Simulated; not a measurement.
Computed with an electronic-structure code on PBE0-D4/def2-TZVP structures; ΔE is electronic, products minus reactants. CCSD(T)/CBS is the MP2 limit (def2-TZVPP, def2-QZVPP) plus CCSD(T) − MP2 in def2-TZVPP, frozen cores. Functionals use def2-TZVPP. For Ga outer-core shells are correlated without core-valence functions, which leaves a few kJ/mol of doubt a bond. Scalar relativity is left out up to krypton. Each species was taken in one conformer, which may not be the lowest. Close contacts that the SMILES don't draw, and that count in the energies: O···Ga 2.22 Å in `C[C](C)([GaH2])CO`.

Consider the ligand exchange at a Ga–C bond: `C[C](C)([GaH2])CO` + `CNC` → `C[N](C)[GaH2]` + `CC(C)CO`.

| species | PBE0-D4 energy (Eh) |
| --- | --- |
| `C[C](C)([GaH2])CO` | -2158.67761 |
| `CNC` | -135.05334 |
| `C[N](C)[GaH2]` | -2060.26014 |
| `CC(C)CO` | -233.49104 |

Task: Work out ΔE.

Result: ΔE = (-2060.26014) + (-233.49104) − (-2158.67761) − (-135.05334) = -0.02023 Eh = -53.1 kJ/mol. CCSD(T)/CBS gives -54.8 kJ/mol.

Largest T1 diagnostic among the species: 0.015.

From PBE to PBE0 (25 % exact exchange), in def2-TZVPP and without D4, ΔE moves by +3.4 kJ/mol. The D4 term adds +6.6 kJ/mol with B3LYP and +3.6 kJ/mol with PBE0; it sums over pairs of atoms, weighted by their polarisabilities, and B3LYP, whose exchange is more repulsive, gets the larger term.

B3LYP here is the variant with VWN-RPA as its local correlation; programs differ in this.

Wall times of runs on species here (10 to 17 atoms): PBE0-D4/def2-TZVPP single point (4 runs), 1.8 to 4.4 s each on 2 to 4 threads, plus one NVIDIA H100 GPU for one of the runs; PBE0-D4/def2-TZVP vibrational analysis (2 runs), 67 s to 2.8 min each on 2 to 4 threads. They ran on various AMD EPYC, Arm Neoverse and Intel Xeon processors (where recorded). Some hosts and some GPUs were shared, so the times are rough. The program was a development build.
